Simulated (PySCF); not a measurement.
Species: PhSiCl2SBu, C₁₀H₁₄Cl₂SSi.
SMILES: `CCCCS[Si](Cl)(Cl)c1ccccc1`

The closed-shell ground state was solved at several levels (PySCF, density fitting, gas phase, non-relativistic). Isolated species at its PBE0-D3(BJ)/def2-SVP geometry (one conformer only).

```tsv
level	basis functions	HOMO (eV)	LUMO (eV)	gap (eV)	dipole (D)
KT2/pcSseg-1	336	-6.24	-2.08	4.16	1.13
PBE0/pcSseg-1	336	-7.38	-1.24	6.14	1.17
```

Problem. What might CAM-B3LYP/def2-SVPD (417 basis functions) give for the same quantities?

Solution. HOMO -8.60 eV, LUMO -0.16 eV, gap 8.44 eV, dipole 1.13 D.

Problem. Over all these levels, which gives the widest orbital gap and which the narrowest?

Solution. CAM-B3LYP/def2-SVPD (range-separated hybrid) has the widest, 8.44 eV, and KT2/pcSseg-1 (GGA) the narrowest, 4.16 eV. Functional and basis both differ between the two, so the spread mixes both effects.

Problem. How far do the dipole and the HOMO energy spread over the levels?

Solution. The dipole runs from 1.13 to 1.17 D (mean 1.14 D) and the HOMO from -8.60 to -6.24 eV.

Wall time of the runs with 28 atoms in the input: KT2/pcSseg-1 NMR shielding, 87 s; PBE0/pcSseg-1 NMR shielding, 1.7 min; TDDFT CAM-B3LYP/def2-SVPD, 3.8 min. They ran on 2 threads of Intel Xeon Platinum 8488C. This isn't a like-for-like benchmark. The hosts were shared with other jobs.
